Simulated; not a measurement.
The gradient vanishes at this geometry of GeF(OH)3 (point group Cs).

```xyz
8

Ge    -0.1768     0.0000     0.0684
F     -0.1232    -0.0010     1.8267
O      1.5369     0.0008    -0.4202
H      2.0984     0.0004     0.3755
O     -1.0848     1.3892    -0.5283
H     -0.5824     2.2117    -0.3972
O     -1.0845    -1.3890    -0.5294
H     -0.5835    -2.2120    -0.3956
```
Charge 0, spin multiplicity 1.

Question: Minimum or saddle, according to PBE/def2-TZVP, restricted?

Answer: First-order saddle, 91i cm⁻¹. Harmonic wavenumbers (cm⁻¹): 91i, 171, 177, 230, 244, 244, 257, 281, 648, 682, 729, 735, 913, 919, 958, 3711, 3728, 3729. The lowest imaginary mode moves mainly H8, H6. Stepping along it and relaxing lowers the energy by 1.59 kJ/mol: the bonds are kept, in a shape that is tetrahedral (that point against this one: another conformation, H–O–Ge–O torsions 34/59/97/142/157/178° against 45/46/121/169/170°), and the point group is then C1 (minimum).
